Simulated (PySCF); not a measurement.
# NMR problem set

Rapidly exchanging positions averaged, one computed conformer, no relativistic terms, no solvent. Coordinates at the GFN2-xTB level; J couplings at B3LYP/pcJ-1 (spin–dipole term left out of most H,H and C,H couplings); shieldings: GIAO PBE0/pcSseg-1; PySCF 2.14.

Shifts are taken against calculated references (same method and geometry level): TMS for 1H (σref 31.72), 13C (σref 186.93). Multiplet labels drop J under 1 Hz and among equivalent protons, and merge close values. Unscaled 3J(H,H) run several per cent high. Splittings of carbon signals by F and P are missing where no couplings were computed. Where no couplings were computed, multiplicities follow the n + 1 count of equivalent neighbours, and m marks all less simple cases (inequivalent or close neighbours, rings, F or P nearby). Vicinal couplings that depend on rotamer populations or ring flexing (ring, CH–CH, X–H and H–F types) are those of the one conformer. Acid and N–H amide carbonyl carbons lie up to 10 ppm further downfield in solution (hydrogen bonding). Shifts are as computed. Against solution values, carbons near 30 ppm lie about +3 ppm off and those near 130 ppm about +5 ppm. Of 1211 compounds with measured shifts, 218 miss one by over three times the rms of a fit or turn the order of signals round; such compounds aren't used in these exercises. OH and NH positions are gas-phase values without hydrogen bonding to other molecules.

**Question.** C9H13P. 1H NMR (400 MHz, computed): δ 9.07 (m, 1H), 7.91 (m, 1H), 7.55 (m, 1H), 3.27 (m, 1H), 2.61 (s, 3H), 1.54 (d, 6H). 13C{1H} NMR (computed): δ 194.1 (C), 163.2 (CH), 143.5 (C), 137.3 (CH), 136.0 (CH), 37.0 (CH), 30.6 (CH3), 25.6 (CH3). What is it?

**Answer.** SMILES Cc1cccpc1C(C)C. 8 carbon signals for 9 carbons: some carbons are equivalent by symmetry or fast rotation. Carbon types of the structure: 2 × C, 4 × CH, 3 × CH3, which accounts for all hydrogens. δC 194.1, 143.5: substituted aromatic carbon. δC 163.2, 137.3, 136.0: aromatic CH. δC 37.0: sp3 CH on an aromatic ring; aliphatic region, no heteroatom directly attached. δH 9.07, 7.91, 7.55: hydrogen on an aromatic CH; ring-current deshielding.

The data come from this structure; uniqueness wasn't tested.

**Question.** C6H4N2O. 1H NMR (400 MHz, computed): δ 8.12 (t, J = 1.4 Hz, 1H), 5.95 (br, 1H), 5.47 (dd, J = 3.2, 1.3 Hz, 1H), 5.34 (d, J = 3.2 Hz, 1H). 13C{1H} NMR (computed): δ 157.2 (CH), 129.4 (C), 116.3 (CH2), 111.7 (C), 82.8 (C), 76.5 (C). Give a structure.

**Answer.** `C(C(=C)NC=O)#CC#N`. The formula gives 6 degrees of unsaturation (no ring in the answer). 6 carbon signals for 6 carbons: no two carbons are equivalent. Carbon types of the structure: 4 × C, 1 × CH, 1 × CH2, leaving 1 H on heteroatoms. δC 157.2: amide carbonyl carbon; lone-pair donation from the attached heteroatom keeps it upfield of a ketone carbonyl. δC 129.4: alkene carbon bearing nitrogen; an sp2 carbon of a C=C bond. δC 111.7: nitrile carbon; this is the usual window of a C≡N carbon, which has no attached hydrogen. δC 82.8, 76.5: alkyne carbon; the triple bond shields along its axis, which puts it between sp3 and sp2 carbons. The protons at 5.34 and 5.47 share a coupling of 3.2 Hz (geminal).

This is the structure that produced the data.

Wall time of the runs: PBE0/pcSseg-1 NMR shielding (2 runs, 13 to 23 atoms), 49 to 98 s each; B3LYP/pcJ-1 indirect spin-spin coupling (13 atoms), 1.8 min. They ran on one thread of Arm Neoverse V2 or Intel Xeon at 2.5 GHz. This isn't a like-for-like benchmark. The hosts were shared with other jobs, which can slow a run.
